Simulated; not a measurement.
Species: K+. Configuration: [Ar]. All-electron calculation, Dirac Kohn-Sham, revPBE, spin-unpolarised, spherical densities, finite nucleus; Fermi nuclear charge, rms radius 3.4349 fm. Program: a radial shooting solver on a logarithmic mesh with Libxc functionals.

Spin-orbit splittings of the eigenvalues, e(l+1/2) - e(l-1/2), with zeta = 2 splitting/(2l+1) and mean radii in bohr:

| shell | occ. | splitting (eV) | zeta (eV) | <r> j=l-1/2 | <r> j=l+1/2 |
|---|---|---|---|---|---|
| 2p | 6 | 2.892 | 1.928 | 0.3488 | 0.3512 |
| 3p | 6 | 0.2671 | 0.1781 | 1.420 | 1.429 |

Run time: the run behind this took 0.1 s of wall time on one thread of Arm Neoverse N1. The host was shared with other jobs, which can slow a run.
